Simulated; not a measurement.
Computed with PBE0-D4/def2-SVP run with an electronic-structure code. No frequencies were computed at this level; a stability line speaks of the orbitals, not of the geometry.

Input:
```yaml
crystal:
  periodic: [false, false, false]
  atoms:
    - { symbol: C, position_ang: [0.795624, -0.092684, 0.370825] }
    - { symbol: N, position_ang: [-0.455391, 0.046958, -0.15608] }
    - { symbol: H, position_ang: [1.677462, -0.060296, -0.243872] }
    - { symbol: H, position_ang: [-1.053069, -0.774643, -0.099193] }
    - { symbol: H, position_ang: [-0.964626, 0.880665, 0.12832] }
basis:
  gaussian: { orbitals: def2-svp }
hamiltonian:
  xc: pbe0
  dispersion: d4
relax:
  max_steps: 150
magnetization:
  spin_polarized: true
  initial_magnetization: 2
```

Output:

```
WARN dft: RAYON_NUM_THREADS=6 ignored (pool sized by the plan → 6); use --threads N
Functional definition: PBE0
491 factors; integrals over basis functions are off by at most 3.0e-4 eV
mean field evaluation 1: about -2564.2545 eV, gradient 2.5e1 eV
mean field evaluation 2: about -2563.9279 eV, gradient 2.7e1 eV
mean field evaluation 4: about -2567.0924 eV, gradient 8.3e-1 eV
mean field evaluation 8: about -2567.0986 eV, gradient 1.7e-2 eV
mean field -2567.09857507 eV, -94.3391325920 hartree, gradient 7.2e-6 eV, S^2 2.004500; 0 other end points of the search recorded, 0 dependent functions left out
reference -2567.09859234 eV, -94.3391332266 hartree; 9, 7 occupied and 34, 36 virtual orbitals, 491 factors
relax step   1: F+E_penalty+E_count = -2567.12724163 eV  Δ(F+E_penalty+E_count) = +0.000e0 eV  max|allowed force component| = 9.613e-1 eV/Å  Δτ_max = 0.0000 Å  (24 SCF iters, accepted)
these checks for a lower state are left out or cut short: starts, cluster_reference, orbital_swaps, neighbouring_geometries, increment
491 factors; integrals over basis functions are off by at most 3.0e-4 eV
mean field evaluation 16: about -2567.1161 eV, gradient 7.4e-1 eV
mean field -2567.11927831 eV, -94.3398934220 hartree, gradient 1.5e-5 eV, S^2 2.004577; 0 other end points of the search recorded, 0 dependent functions left out
reference -2567.11929551 eV, -94.3398940539 hartree; 9, 7 occupied and 34, 36 virtual orbitals, 491 factors
relax step   2: F+E_penalty+E_count = -2567.14793647 eV  Δ(F+E_penalty+E_count) = -2.069e-2 eV  max|allowed force component| = 2.394e-1 eV/Å  Δτ_max = 0.0336 Å  (25 SCF iters, accepted)
these checks for a lower state are left out or cut short: starts, cluster_reference, orbital_swaps, neighbouring_geometries, increment
491 factors; integrals over basis functions are off by at most 3.0e-4 eV
mean field -2567.12131220 eV, -94.3399681661 hartree, gradient 2.5e-5 eV, S^2 2.004624; 0 other end points of the search recorded, 0 dependent functions left out
reference -2567.12132936 eV, -94.3399687967 hartree; 9, 7 occupied and 34, 36 virtual orbitals, 491 factors
relax step   3: F+E_penalty+E_count = -2567.14996648 eV  Δ(F+E_penalty+E_count) = -2.030e-3 eV  max|allowed force component| = 5.591e-2 eV/Å  Δτ_max = 0.0143 Å  (25 SCF iters, accepted)
these checks for a lower state are left out or cut short: starts, cluster_reference, orbital_swaps, neighbouring_geometries, increment
491 factors; integrals over basis functions are off by at most 3.0e-4 eV
mean field -2567.12139646 eV, -94.3399712624 hartree, gradient 6.2e-5 eV, S^2 2.004621; 0 other end points of the search recorded, 0 dependent functions left out
reference -2567.12141362 eV, -94.3399718931 hartree; 9, 7 occupied and 34, 36 virtual orbitals, 491 factors
relax step   4: F+E_penalty+E_count = -2567.15005172 eV  Δ(F+E_penalty+E_count) = -8.525e-5 eV  max|allowed force component| = 2.005e-2 eV/Å  Δτ_max = 0.0015 Å  (19 SCF iters, accepted)
these checks for a lower state are left out or cut short: starts, cluster_reference, orbital_swaps, neighbouring_geometries, increment
491 factors; integrals over basis functions are off by at most 3.0e-4 eV
mean field evaluation 32: about -2567.1214 eV, gradient 2.2e-4 eV
mean field -2567.12141651 eV, -94.3399719992 hartree, gradient 1.6e-5 eV, S^2 2.004614; 0 other end points of the search recorded, 0 dependent functions left out
reference -2567.12143366 eV, -94.3399726296 hartree; 9, 7 occupied and 34, 36 virtual orbitals, 491 factors
relax step   5: F+E_penalty+E_count = -2567.15007194 eV  Δ(F+E_penalty+E_count) = -2.022e-5 eV  max|allowed force component| = 2.256e-2 eV/Å  Δτ_max = 0.0040 Å  (23 SCF iters, accepted)
these checks for a lower state are left out or cut short: starts, cluster_reference, orbital_swaps, neighbouring_geometries, increment
491 factors; integrals over basis functions are off by at most 3.0e-4 eV
mean field -2567.12142655 eV, -94.3399723684 hartree, gradient 3.3e-5 eV, S^2 2.004614; 0 other end points of the search recorded, 0 dependent functions left out
reference -2567.12144371 eV, -94.3399729989 hartree; 9, 7 occupied and 34, 36 virtual orbitals, 491 factors
relax step   6: F+E_penalty+E_count = -2567.15008239 eV  Δ(F+E_penalty+E_count) = -1.045e-5 eV  max|allowed force component| = 5.373e-4 eV/Å  Δτ_max = 0.0012 Å  (20 SCF iters, accepted)
491 factors; integrals over basis functions are off by at most 3.0e-4 eV
mean field -2567.12142655 eV, -94.3399723684 hartree, gradient 3.3e-5 eV, S^2 2.004614; 1 other end points of the search recorded, 0 dependent functions left out
reference -2567.12144371 eV, -94.3399729989 hartree; 9, 7 occupied and 34, 36 virtual orbitals, 491 factors
Total energy: -2567.15009955 eV, -94.3410260816 hartree
Atom 0 at     0.793258    -0.091576     0.351948 Å, force    -0.000537     0.000024     0.000160 eV/Å
Atom 1 at    -0.467874     0.046075    -0.149651 Å, force    -0.000323    -0.000006     0.000145 eV/Å
Atom 2 at     1.723791    -0.061995    -0.236335 Å, force     0.000169    -0.000002    -0.000200 eV/Å
Atom 3 at    -1.069914    -0.774277    -0.096259 Å, force     0.000370     0.000137    -0.000039 eV/Å
Atom 4 at    -0.979262     0.881773     0.130297 Å, force     0.000321    -0.000153    -0.000066 eV/Å
Dipole moment:    -0.328443     0.025871    -0.057669 e Å
```

Cost: very roughly 4 core-seconds.
